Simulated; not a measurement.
All-electron atom: the neptunium ion Np1.5+ in [Rn] 5f4.5 6d1 (fractional occupations, a model configuration). Method: scalar-relativistic Kohn-Sham, PBEsol, spin-unpolarised, spherical densities, point nucleus; computed with a radial shooting solver on a logarithmic mesh with Libxc functionals.

Normalised radial functions P(r) = r R(r), r in bohr:

r,5s,5d
0.0006283,0.1152,0.0000
0.0008583,0.1409,0.0000
0.001173,0.1707,0.0000
0.001602,0.2036,0.0001
0.002189,0.2379,0.0002
0.00299,0.2696,0.0005
0.004085,0.2920,0.0011
0.00558,0.2944,0.0025
0.007624,0.2621,0.0057
0.01033,0.1816,0.0123
0.01412,0.0381,0.0266
0.01928,-0.1578,0.0552
0.02634,-0.3543,0.1088
0.03599,-0.4442,0.1987
0.04917,-0.2974,0.3257
0.06717,0.1155,0.4541
0.09177,0.5528,0.4857
0.1254,0.5307,0.2841
0.1699,-0.1395,-0.1667
0.2321,-0.8481,-0.6283
0.3171,-0.5344,-0.6036
0.4332,0.7080,0.0930
0.5918,1.5024,0.9550
0.8086,1.1563,1.2543
1.105,0.4441,0.8932
1.509,0.0839,0.3847
2.062,0.0069,0.0978
2.794,0.0002,0.0141
3.817,0.0000,0.0009
5.215,0.0000,0.0000
7.124,0.0000,0.0000
9.733,0.0000,0.0000

5s: eigenvalue -332.58 eV, 4 radial nodes at r = 0.0151, 0.0623, 0.162, 0.367 bohr, <r> = 0.653 bohr, 90 % of the charge inside 0.920 bohr. 5d: eigenvalue -111.37 eV, 2 radial nodes at r = 0.154, 0.420 bohr, <r> = 0.863 bohr, 90 % of the charge inside 1.26 bohr.

Time and hardware: the calculation behind this took 0.24 s (wall time) on one thread (processor not recorded).
